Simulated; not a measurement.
C₃H₁₀AlN, SMILES `C[CH2][AlH][CH2]N`. Total charge 0; spin multiplicity 1.

```xyz
15

C    -1.852    0.548   -0.207
C    -0.690    1.540   -0.220
Al    1.121    0.868    0.122
C     1.591   -1.037    0.288
N     0.572   -1.964   -0.200
H    -1.716   -0.239   -0.953
H    -2.812    1.032   -0.415
H    -1.952    0.057    0.766
H    -0.649    2.056   -1.191
H    -0.871    2.351    0.499
H     2.305    1.924    0.296
H     1.941   -1.237    1.318
H     2.493   -1.152   -0.330
H     0.834   -2.929   -0.035
H    -0.315   -1.818    0.261
```

Question: What are the harmonic wavenumbers in cm⁻¹ at PBE0-D4/def2-TZVP (finite differences of forces, unscaled)? (Estimate.)

Answer: Computed: 63, 72, 113, 168, 222, 247, 374, 389, 520, 534, 566, 671, 723, 838, 927, 965, 1043, 1081, 1092, 1224, 1229, 1253, 1317, 1406, 1431, 1466, 1498, 1503, 1667, 1884, 2925, 3007, 3016, 3031, 3041, 3088, 3113, 3519, 3609.

Question: Is this a minimum?

Answer: Yes, all 39 modes are real.

Question: Give the ideal-gas thermochemistry at 298.15 K and 1 bar (rigid rotor, harmonic oscillator; point group C1, symmetry number 1).

Answer: Zero-point energy 328.0 kJ/mol; H(298) − E = 353.0 kJ/mol; entropy 374.5 J/(mol·K), of which translation 164.6, rotation 113.4, vibration 96.5; G(298) − E = 241.3 kJ/mol. Modes under 100 cm⁻¹ are hindered rotations or soft bends, so the harmonic entropy is rough.

Question: And at 400, 500, 600, 800 and 1000 K?

Answer: 
| T (K) | H − E (kJ/mol) | S (J/mol/K) | G − E (kJ/mol) |
| --- | --- | --- | --- |
| 400 | 367.7 | 416.8 | 201.0 |
| 500 | 384.8 | 454.9 | 157.4 |
| 600 | 404.2 | 490.2 | 110.1 |
| 800 | 448.6 | 553.8 | 5.5 |
| 1000 | 498.6 | 609.5 | -110.9 |

Question: Rotational constants (cm⁻¹)?

Answer: 0.1596, 0.08559, 0.05795.

Wall times of runs on this molecule (15 atoms): PBE0-D4/def2-TZVP relaxation, 58 s; PBE0-D4/def2-TZVP vibrational analysis, 4.6 min. They ran on 4 threads of Arm Neoverse V1. The hosts were shared, so the times are rough. The program was a development build.
